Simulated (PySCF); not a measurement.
These 2 structures share the formula CH5BCl3N. Computed with PySCF, PBE0-D3(BJ)/def2-SVP geometry optimisation, gas phase. Energies are electronic, without zero-point or thermal terms, for one conformer each. No frequencies were run at this level. Point groups hold within 0.08 Å.

Question: Order them by energy at this level, lowest first, and give relative energies in kJ/mol.
A. B(NH2Me)Cl3 (`CN->B(Cl)(Cl)Cl`)
B. `[NH3+][BH2-]C(Cl)(Cl)Cl`

Answer: A (0.0), B (385.0).

```json
{"SMILES": "CN->B(Cl)(Cl)Cl", "E (Eh)": "-1500.37520", "E rel (kJ/mol)": "0.0", "dipole (D)": "6.52", "point group": "Cs", "A, B, C (MHz)": "1724, 1483, 1323"}
{"SMILES": "[NH3+][BH2-]C(Cl)(Cl)Cl", "E (Eh)": "-1500.22855", "E rel (kJ/mol)": "385.0", "dipole (D)": "5.61", "point group": "Cs", "A, B, C (MHz)": "1919, 1492, 1340"}
```

Of two timed runs behind this (PBE0-D3(BJ)/def2-SVP geometry optimisation; inputs of 11 atoms), the shorter took 33 s of wall time and the longer 80 s, on one thread of AMD EPYC or Arm Neoverse V1. The hosts were shared, so the times are rough.
